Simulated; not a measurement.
# One step, two centres

1,2-elimination, with the central atom changed down its group and all else kept; in the first member these bonds form or tighten: H–N; these break or loosen: B–N, C–H.

Gas-phase electronic energies, without zero-point energy, by CCSD(T) at an estimated basis limit (MP2 extrapolated from triple and quadruple zeta, plus CCSD(T) − MP2 in triple zeta); the program, def2-TZVPP and QZVPP, frozen cores, on PBE0-D4/def2-TZVP structures. Extrapolation: Hartree–Fock as exp(−7.88 √X), correlation as X^−2.97. All energies, in kJ/mol, count from the reactant; the end structure is reached by relaxing down from the saddle. Brackets give SMILES, or, where every atom is bracketed, only which atoms are joined. Steps whose reference was doubtful or whose search ended elsewhere are left out.

| reactants | products | saddle | end structure | saddle by PBE0-D4/TZ |
| --- | --- | --- | --- | --- |
| C₂H₇BClN ([CH3][NH][B]([CH3])[Cl]) | CH₂BCl ([CH2][B][Cl]) + CH₅N ([CH3][NH2]), still joined by a dative B–N bond | 331.8 | 190.4 | 319.6 |
| C₂H₇AlClN ([CH3][NH][Al]([CH3])[Cl]) | CH₂AlCl ([CH2][Al][Cl]) + CH₅N ([CH3][NH2]), still joined by a dative Al–N bond | ? | 224.6 | 289.3 |

(1) What is the height of the saddle for C₂H₇AlClN ([CH3][NH][Al]([CH3])[Cl])? (An estimate is asked for; the value comes from the calculation.)

(2) How do the PBE0-D4 saddles lie against the coupled-cluster estimate?

T1 diagnostic: at most 0.012.

For scale, one of the runs: CCSD(T)/def2-TZVPP, 275 basis functions, launched by `dft run in.yaml --threads 8 --pin off --events-out ev --progress --plain --max-ram 19148MiB`. The run took 2.1 min on 8 CPU threads of an Arm Neoverse V1 (shared host), with 7.3 GiB of host memory at its peak.

## Answers

(1) The calculation gives: 302.9 kJ/mol relative to the reactant, the lower of the two.

(2) Both lower, by 12.2 to 13.6 kJ/mol.
